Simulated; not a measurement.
Task: Coulomb parameter of the 5d shell of the osmium ion Os3+ in the model configuration [Xe] 4f14 5d3.5 6s1.5, as a second difference U = [E(n + 0.5) + E(n - 0.5) - 2 E(n)] / (0.5)^2 with all orbitals relaxed. "Bare": the charge of the atom changes with n. "Screened": the 6s shell takes up the change at fixed total charge, which measures U(5d,5d) + U(6s,6s) - 2 U(5d,6s). All-electron calculation, scalar-relativistic Kohn-Sham, r2SCAN, spin-unpolarised, spherical densities, finite nucleus; meta-GGA in the generalised Kohn-Sham scheme; Fermi nuclear charge, rms radius 5.4126 fm. Program: a radial shooting solver on a logarithmic mesh with Libxc functionals. Estimate both.

Result: U(bare) = 12.995 eV, U(screened by 6s) = 0.823 eV, against the Slater integral F0(5d,5d) = 15.833 eV with frozen orbitals.

Run times: 5 timed runs behind this took 0.14 to 0.15 s of wall time each (median 0.15 s), on one thread (processor not recorded).
